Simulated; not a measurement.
Two isomers of C2H9BSi2: A = `[SiH3][SiH]1CBC1`, B = `BC(=C)[SiH2][SiH3]`.

Program: an electronic-structure code. Geometries: PBE0-D4/def2-TZVP. ΔE: electronic, gas phase. CCSD(T)/CBS adds triple-zeta CCSD(T) − MP2 to the extrapolated MP2 energy (def2 sets, frozen cores). Functionals use def2-TZVPP. B3LYP here is the variant with VWN-RPA as its local correlation; programs differ in this. Each species was taken in one conformer, which may not be the lowest.

A:

Z-matrix (Å, degrees):
```
Si
C 1 1.927
B 1 2.182 2 43.8
Si 1 2.332 2 117.7 3 90.5
C 1 1.927 2 81.4 3 -26.3
H 1 1.487 2 112.6 3 -137.3
H 2 1.085 1 125.0 3 -119.2
H 2 1.094 1 100.3 3 115.5
H 3 1.199 1 126.8 2 109.6
H 4 1.488 1 110.5 2 72.2
H 4 1.488 1 110.5 2 -167.8
H 4 1.487 1 109.6 2 -47.8
H 5 1.094 1 100.3 2 -89.2
H 5 1.085 1 125.0 2 145.5
```

B:

```xyz
14

B    -1.684   -1.012    0.560
C    -0.760    0.209    0.750
C    -0.600    0.685    1.997
Si    0.153    0.969   -0.696
Si    1.745   -0.535   -1.525
H    -2.281   -1.443    1.507
H    -1.818   -1.543   -0.505
H    -1.117    0.230    2.840
H     0.044    1.530    2.235
H     0.830    2.228   -0.269
H    -0.809    1.299   -1.785
H     2.777   -0.807   -0.487
H     1.097   -1.824   -1.890
H     2.421    0.014   -2.732
```

**Question.** Which isomer does CCSD(T)/CBS put lower? Give the gap. (An estimate is asked.)

**Answer.** Computed: A, by 93.6 kJ/mol.

**Question.** Give E(B) − E(A) in kJ/mol with ωB97M-V, CCSD/def2-TZVPP, CCSD(T)/def2-TZVPP, MP2/def2-TZVPP, B2PLYP, B3LYP-D4, PBE-D4. (Estimate.)

**Answer.** Computed: ωB97M-V 102.1, CCSD/def2-TZVPP 86.4, CCSD(T)/def2-TZVPP 89.8, MP2/def2-TZVPP 103.3, B2PLYP 84.2, B3LYP-D4 78.8, PBE-D4 111.9. None reverses the order clearly.

Largest T1 diagnostic: 0.013.

From PBE to PBE0 (25 % exact exchange), in def2-TZVPP and without D4, E(B) − E(A) moves by +3.5 kJ/mol. In def2-TZVPP, CCSD(T) changes the Hartree–Fock value by +46.2 kJ/mol (the triples alone add +3.5 kJ/mol) and MP2 changes it by +59.7 kJ/mol.

Wall-clock times of runs on species here (14 atoms): PBE-D4/def2-TZVPP single point (2 runs), 3.9 to 4.2 s each; PBE0-D4/def2-TZVPP single point (2 runs), 4.8 to 5.5 s each; B3LYP-D4/def2-TZVPP single point (2 runs), 8 to 9 s each; wB97M-V/def2-TZVPP single point (2 runs), 18 to 21 s each; PBE0-D4/def2-TZVP relaxation (2 runs), 44 to 49 s each; CCSD(T)/def2-TZVPP single point (2 runs), 17 min each. They ran on 4 threads of Arm Neoverse V1. The hosts were shared, so the times are rough. The program was a development build.
